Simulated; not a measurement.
Isolated molecules relaxed with PBE0-D4/def2-TZVP; ΔE leaves out vibrations. CCSD(T)/CBS is the MP2 limit (def2-TZVPP, def2-QZVPP) plus CCSD(T) − MP2 in def2-TZVPP, frozen cores. This one scheme is used for every species. Functionals use def2-TZVPP. B3LYP here is the variant with VWN-RPA as its local correlation; programs differ in this. One conformer a species, not always the lowest.

Consider the ligand exchange at a B–O bond: `COB(C)O[SiH3]` + HCl → `CB(Cl)O[SiH3]` + CH₃OH.

`COB(C)O[SiH3]`:

Cartesian coordinates in Å:
```
C -1.796 -0.819 1.559
O -0.666 -1.312 0.869
B 0.110 -0.535 0.075
C 1.346 -1.185 -0.643
O -0.209 0.793 -0.079
Si 0.480 2.012 -0.941
H -2.047 0.199 1.254
H -2.642 -1.478 1.354
H -1.596 -0.833 2.633
H 1.266 -1.083 -1.730
H 2.276 -0.681 -0.357
H 1.448 -2.244 -0.407
H -0.327 3.231 -0.697
H 1.880 2.242 -0.497
H 0.478 1.694 -2.393
```

HCl:

```xyz
2

Cl    0.529    0.052   -0.355
H    -0.529   -0.052    0.355
```

`CB(Cl)O[SiH3]`:

Cartesian coordinates in Å:
```
C 1.095 -1.408 1.065
B 0.115 -0.293 0.595
Cl -0.998 0.445 1.788
O 0.062 0.146 -0.673
Si -0.877 1.301 -1.420
H 0.538 -2.249 1.490
H 1.721 -1.775 0.251
H 1.738 -1.038 1.869
H -0.448 1.308 -2.838
H -2.309 0.934 -1.320
H -0.636 2.628 -0.806
```

CH₃OH:

Cartesian coordinates in Å:
```
C 0.261 -0.229 0.079
O -0.751 0.720 0.326
H 0.687 -0.502 1.045
H 1.068 0.173 -0.547
H -0.127 -1.141 -0.392
H -1.139 0.977 -0.512
```

| level | ΔE (kcal/mol) |
| --- | --- |
| B3LYP-D4 | 10.2 |
| r2SCAN | 9.0 |
| SCS-MP2/def2-TZVPP | 9.7 |
| SCS-MP2/def2-QZVPP | 9.3 |

Problem. What does CCSD(T)/CBS give? (Best estimate.)

Solution. The calculation gave: +9.6 kcal/mol. The listed levels differ from it by 0.6, -0.6, 0.1, -0.3 kcal/mol.

Largest T1 diagnostic among the species: 0.012.

CCSD(T)/CBS has its own doubt, a few kJ/mol and more with outer-core shells, so smaller differences from it don't rank the levels.

Wall-clock times of runs on species here (2 to 15 atoms): PBE0-D4/def2-TZVPP single point (4 runs), 0.2 to 17 s each on 2 to 4 threads, plus one NVIDIA H100 GPU for one of the runs; CCSD(T)/def2-TZVPP single point (4 runs), 0.25 s to 2.9 min each on 2 to 4 threads, plus one NVIDIA H100 GPU for one of the runs; PBE0-D4/def2-TZVP vibrational analysis (3 runs), 1.5 s to 2.5 min each on 2 to 4 threads; CCSD(T)/def2-QZVPP single point (2 runs), 0.95 to 87 s each on 2 threads. The processor was AMD EPYC 7R13 (where recorded). Some hosts and some GPUs were shared, and the program was a development build.
